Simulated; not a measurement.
Start from `FC(F)O[SiH3]` and change one atom or group to get `FC(F)[SiH2][SiH3]`.

PBE0-D4/def2-TZVP geometries, multiplicity 1. Each molecule was computed in one conformer, which needn't be the lowest.

```
                               property  `FC(F)O[SiH3]`
  LUMO energy (ωB97M-V/def2-TZVPP) / eV            1.83
  HOMO–LUMO gap (B3LYP/def2-TZVPP) / eV            9.07
     LUMO energy (PBE0/def2-TZVPP) / eV            0.13
HOMO–LUMO gap (ωB97M-V/def2-TZVPP) / eV           13.52
      HOMO energy (PBE/def2-TZVPP) / eV           -7.84
    LUMO energy (B3LYP/def2-TZVPP) / eV           -0.09
```

(1) What does the change do to each property? (An estimate is asked.)

Results:

(1) The calculation gave: 
```tsv
property	`FC(F)[SiH2][SiH3]`	shift
LUMO energy (ωB97M-V/def2-TZVPP) / eV	1.50	-0.33
HOMO–LUMO gap (B3LYP/def2-TZVPP) / eV	7.79	-1.28
LUMO energy (PBE0/def2-TZVPP) / eV	-0.23	-0.36
HOMO–LUMO gap (ωB97M-V/def2-TZVPP) / eV	12.01	-1.51
HOMO energy (PBE/def2-TZVPP) / eV	-7.02	0.82
LUMO energy (B3LYP/def2-TZVPP) / eV	-0.41	-0.32
```

With PBE0 the HOMO rises by 0.97 eV and the LUMO falls by 0.36 eV, so the gap narrows by about 1.33 eV. PBE moves the HOMO by 0.82 eV and ωB97M-V by 1.17 eV.

B3LYP here is the variant with VWN-RPA as its local correlation; programs differ in this.

Positive LUMOs are unbound, so they and the gaps depend on the basis.

Wall times of runs on species here (9 to 11 atoms): PBE0-D4/def2-TZVPP single point (2 runs), 3.4 to 4.9 s each; B97M-V/def2-TZVPP single point, 10 s; wB97M-V/def2-TZVPP single point (2 runs), 12 to 15 s each; PBE0-D4/def2-TZVP relaxation (2 runs), 26 to 72 s each; PBE0-D4/def2-TZVP vibrational analysis, 3.5 min. They ran on 4 threads of Arm Neoverse V1 or Intel Xeon at 2.5 GHz. The hosts were shared, and the program was a development build.
